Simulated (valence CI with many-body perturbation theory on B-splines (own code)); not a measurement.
The numbers below are computed, except where a source is named.
Hyperfine factors and g values of Sg XCIV

Level of theory: configuration interaction combined with many-body perturbation theory (CI+MBPT): three valence electrons over a frozen Dirac-Fock core [Ne], radial functions for each j: 11 s, 11 p, 10 d, 8 f, 5 g, 2 h, with the one-electron correlation potential Σ1, the two-electron term Σ2, the three-electron term Σ3, Breit, model QED; selected CI, second order for the rest, scaled by the run's own slope (own B-spline code, finite nucleus).

No measured spectrum was set against this ion. As an estimate, large intervals hold to a few tenths of a per cent, small ones and those within an open d or f shell to about a per cent.

A/g_I is the dipole constant over the nuclear g factor μ/I (μ in nuclear magnetons, uniformly magnetised nucleus), B/Q the quadrupole constant per barn. Both hold the static response of the core; the bare values leave it out. Large factors of s and p1/2 electrons are usually good to 5 to 10 %; those of open d and f shells near neutrality can be off by tens of per cent, and small factors of p3/2, d and f electrons come from cancelling terms and can be off by a factor of two or in sign, in half-filled shells by more. B is blank for J = 1/2, where it vanishes, and for nearly pure S terms. Energies count from the lowest level.

Levels are named by their leading jj configuration (3d3/2^4 stands for four electrons in 3d with j = 3/2), which in mixed levels can hold well under half, so a name can repeat and another be missing. Letters in brackets count levels of one name in rising energy.

```csv
Level,E (Ry),g,A/g_I (MHz),A/g_I bare,B/Q (MHz/b),B/Q bare
(3s^2 3p1/2) J=1/2,0.00,0.620,1.83e+07,1.80e+07,,
(3s 3p1/2^2) J=1/2,22.68,1.990,4.53e+07,4.45e+07,,
(3s^2 3p3/2) J=3/2,163.26,1.303,802000,794000,1780000,1770000
(3s 3p1/2 3p3/2) J=3/2 [a],182.00,1.568,7930000,7800000,1470000,1460000
(3s 3p1/2 3p3/2) J=5/2,184.22,1.302,1.32e+07,1.29e+07,1650000,1630000
(3s 3p1/2 3p3/2) J=3/2 [b],185.81,0.959,2360000,2340000,565000,563000
(3s 3p1/2 3p3/2) J=1/2,187.77,1.297,-1.99e+07,-1.95e+07,,
(3s^2 3d3/2) J=3/2,191.48,0.843,-27500,-3830,543000,544000
(3s 3p1/2 3d3/2) J=3/2 [a],206.22,0.578,-3130000,-3050000,402000,406000
(3s 3p1/2 3d3/2) J=5/2,208.62,0.984,1.30e+07,1.28e+07,263000,271000
(3p1/2^2 3p3/2) J=3/2,208.96,1.165,4110000,4060000,1160000,1150000
(3s 3p1/2 3d3/2) J=1/2,212.14,0.413,-2.05e+07,-2.01e+07,,
(3s 3p1/2 3d3/2) J=3/2 [b],213.95,1.247,8820000,8680000,637000,634000
(3s^2 3d5/2) J=5/2,220.88,1.173,210000,218000,336000,338000
(3p1/2^2 3d3/2) J=3/2,233.42,0.766,437000,445000,326000,333000
(3s 3p1/2 3d5/2) J=5/2 [a],240.04,1.336,3910000,3860000,315000,316000
(3s 3p1/2 3d5/2) J=7/2,241.93,1.208,9200000,9060000,214000,218000
(3s 3p1/2 3d5/2) J=5/2 [b],243.17,1.017,29200,49100,289000,290000
(3s 3p1/2 3d5/2) J=3/2,243.46,1.113,-1.23e+07,-1.21e+07,177000,179000
(3p1/2^2 3d5/2) J=5/2,266.88,1.173,138000,159000,286000,288000
(3s 3p3/2^2) J=5/2,346.55,1.429,9720000,9560000,135000,134000
(3s 3p3/2^2) J=1/2,351.01,1.941,4.54e+07,4.46e+07,,
(3s 3p3/2^2) J=3/2,351.84,1.173,-8130000,-7980000,-113000,-112000
(3s 3p3/2 3d3/2) J=5/2 [a],369.65,1.191,7300000,7190000,125000,124000
(3p1/2 3p3/2^2) J=3/2,370.99,1.399,3570000,3520000,-140000,-141000
(3s 3p3/2 3d3/2) J=1/2 [a],372.09,2.128,2.80e+07,2.75e+07,,
(3s 3p3/2 3d3/2) J=3/2 [a],372.40,1.225,-1710000,-1660000,118000,114000
(3s 3p3/2 3d3/2) J=7/2,372.89,1.178,6990000,6880000,2090000,2080000
(3p1/2 3p3/2^2) J=1/2,373.22,0.603,7390000,7290000,,
(3s 3p3/2 3d3/2) J=5/2 [b],373.60,1.101,752000,757000,1090000,1080000
(3s 3p3/2 3d3/2) J=3/2 [b],376.72,1.014,2520000,2490000,-845000,-836000
(3s 3p3/2 3d3/2) J=5/2 [c],377.95,1.003,-65600,-48100,665000,666000
(3s 3p3/2 3d3/2) J=1/2 [b],379.07,0.613,1.38e+07,1.35e+07,,
(3p1/2 3p3/2 3d3/2) J=5/2 [a],393.02,0.942,4650000,4580000,-118000,-115000
(3p1/2 3p3/2 3d3/2) J=3/2 [a],394.18,0.853,2560000,2540000,-976000,-966000
(3p1/2 3p3/2 3d3/2) J=1/2 [a],394.62,0.162,9260000,9110000,,
(3p1/2 3p3/2 3d3/2) J=7/2,395.19,0.983,3100000,3070000,2060000,2050000
(3s 3d3/2^2) J=3/2,397.19,0.795,-5610000,-5500000,86700,84700
(3p1/2 3p3/2 3d3/2) J=5/2 [b],397.66,1.072,1280000,1270000,1230000,1220000
(3p1/2 3p3/2 3d3/2) J=1/2 [b],398.17,1.718,1.53e+07,1.51e+07,,
```

The run behind this took 55 s of wall time on one thread of Intel Xeon 6975P-C (Granite Rapids). The host was shared with other jobs, which can slow a run.
